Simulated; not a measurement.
Two isomers of CH8GaNSi: A = `[SiH3]C[NH][GaH2]`, B = `C[N]([SiH3])[GaH2]`.

Isolated molecules relaxed with PBE0-D4/def2-TZVP; ΔE leaves out vibrations. CBS: MP2 limit from def2 TZ/QZ plus the TZ coupled-cluster correction, frozen cores. DFT in def2-TZVPP. B3LYP here is the variant with VWN-RPA as its local correlation; programs differ in this. For Ga outer-core shells are correlated without core-valence functions, which leaves a few kJ/mol of doubt a bond. Scalar relativity is left out up to krypton. One conformer a species, not always the lowest.

Problem. Which is lower in electronic energy at CCSD(T)/CBS, and by how much? (Estimate.)

Solution. The program gave: B, by 64.7 kJ/mol.

Problem. Give E(B) − E(A) in kJ/mol with CCSD(T)/def2-SVP, CCSD/def2-TZVPP, ωB97M-V, B3LYP-D4, PBE-D4, B2PLYP, MP2/def2-TZVPP. (Best estimate.)

Solution. The program gave: CCSD(T)/def2-SVP -60.7, CCSD/def2-TZVPP -65.9, ωB97M-V -62.1, B3LYP-D4 -61.8, PBE-D4 -53.1, B2PLYP -63.2, MP2/def2-TZVPP -69.1. None reverses the order clearly.

Problem. Does the order hold for the free energy at 298.15 K (harmonic terms from PBE0-D4)? (An estimate is asked.)

Solution. The calculation gave: Yes: G(B) − G(A) = -62.5 kJ/mol, for one conformer each. Modes under 60 cm⁻¹, often nearly free rotors, make the harmonic entropy too high.

Largest T1 diagnostic: 0.015.

At CCSD(T), def2-SVP lies +4.1 kJ/mol from the extrapolated value and def2-TZVPP −0.7 kJ/mol. The D4 term adds −3.3 kJ/mol with B3LYP and −1.6 kJ/mol with PBE0; it sums over pairs of atoms, weighted by their polarisabilities, and B3LYP, whose exchange is more repulsive, gets the larger term.

Wall-clock times of runs on species here (12 atoms): PBE-D4/def2-TZVPP single point (2 runs), 2.5 to 2.8 s each; B3LYP-D4/def2-TZVPP single point (2 runs), 4.9 to 6 s each; CCSD(T)/def2-SVP single point (2 runs), 7 to 8 s each; wB97M-V/def2-TZVPP single point (2 runs), 13 to 16 s each; PBE0-D4/def2-TZVP relaxation (2 runs), 30 to 39 s each; CCSD(T)/def2-TZVPP single point (2 runs), 3.2 to 3.5 min each. They ran on 4 threads of Arm Neoverse V2. The hosts were shared with other jobs. The program was a development build.
